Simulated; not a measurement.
Ligand exchange: SiH2(CH3)Br + BH2(NH2) → SiH2(CH3)(NH2) + BH2Br

Species: SiH2(CH3)Br, singlet; BH2(NH2), singlet; SiH2(CH3)(NH2), singlet; BH2Br `BBr`, singlet. The partners trade Br for NH2: Si–Br and B–NH2 bonds give way to Si–NH2 and B–Br.

Shapes, held fixed at every level: PBE0-D4/def2-TZVP. Flexible molecules stand in one conformer, not always the lowest. Programs: an electronic-structure code. The zero-point and thermal change to 298 K, harmonic and unscaled (PBE0-D4/def2-TZVP), is -6.6 kJ/mol.

Problem. Estimate ΔH(298 K) of this reaction.

Solution. The highest level, CCSD(T)/def2-TZVPP, gives ΔH(298 K) = +102.2 kJ/mol; the levels span +102.2 to +118.0. The column of differences is taken from that level and isn't an error. No measured value is set beside it here. Relativity is left out for Br. Outer-core shells of Br are correlated in most correlated rows, in sets that cover them unevenly. CCSD(T)/def2-TZVPP lies outside the range of all other levels here, so it shouldn't be taken on trust. Core time is wall time times threads, on shared x86 and Arm servers, and rough.

| level | kind | ΔH(298 K) (kJ/mol) | less CCSD(T)/def2-TZVPP | core time (sum over the molecules) |
| --- | --- | --- | --- | --- |
| SPW92/def2-TZVPP | LDA | +116.9 | +14.7 | 6 s |
| PBE-D4/def2-TZVPP | GGA | +111.9 | +9.7 | 11 s |
| BHLYP-D4/def2-TZVPP | global hybrid | +109.2 | +7.0 | 13 s |
| PBE0-D4/def2-TZVPP | global hybrid | +111.4 | +9.2 | 12 s |
| wB97M-V/def2-TZVPP | range-separated hybrid | +109.7 | +7.5 | 48 s |
| wB97X-V/def2-TZVPP | range-separated hybrid | +107.2 | +5.0 | 35 s |
| CCSD(T)/def2-SVP | coupled cluster or CI | +118.0 | +15.8 | 9.5 s |
| CCSD(T)/def2-TZVPP | coupled cluster or CI | +102.2 | 0.0 | 2.7 min |

Timing: 36 timed runs behind this (inputs of 4 to 10 atoms) took 0.35 to 96 s of wall time each (median 2 s), on 2 threads (processor not recorded). Of these: CCSD(T)/def2-SVP single point (4 runs), 0.35 to 2 s each; PBE0-D4/def2-TZVPP single point (4 runs), 0.65 to 2.5 s each; wB97M-V/def2-TZVPP single point (4 runs), 2.2 to 11 s each; PBE0-D4/def2-TZVP vibrational analysis (4 runs), 9 to 96 s each. This isn't a like-for-like benchmark. The program was a development build.
